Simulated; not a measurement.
Values are calculated unless marked as measured or tabulated.
Kr4+, configuration [Ar] 3d10 4s2 4p2. Code: a radial shooting solver on a logarithmic mesh with Libxc functionals. Model: non-relativistic Kohn-Sham, exchange-only r2SCAN, spin-unpolarised, spherical densities, point nucleus; meta-GGA in the generalised Kohn-Sham scheme.

Unscreened Slater integrals over Kohn-Sham orbitals (hartree).

integral      value
F0(4p,4p)   0.55820
F2(4p,4p)   0.29871
F0(4p,4s)   0.58340
G1(4p,4s)   0.40003
F0(4p,3d)   0.71713
F2(4p,3d)   0.16201
G1(4p,3d)  0.054459
G3(4p,3d)  0.051167
F0(4p,3p)   0.71785
F2(4p,3p)   0.15945
G0(4p,3p)  0.040507
G2(4p,3p)  0.047607
F0(4s,4s)   0.61323
F0(4s,3d)   0.77741
G2(4s,3d)  0.065726
F0(4s,3p)   0.77842
G1(4s,3p)  0.056505
F0(3d,3d)    1.6640
F2(3d,3d)   0.80348
F4(3d,3d)   0.50695
F0(3d,3p)    1.6529
F2(3d,3p)   0.79673
G1(3d,3p)   0.95393
G3(3d,3p)   0.59595
F0(3p,3p)    1.6598
F2(3p,3p)   0.83556

Derived for the open shells (J is the average intra-shell exchange parameter used in DFT+U). 4p: J = F2/5 = 0.05974 hartree; in LS coupling 1D lies 6 F2/25 = 0.07169 hartree above 3P.

The calculation behind this took 0.06 s on one thread (processor not recorded).
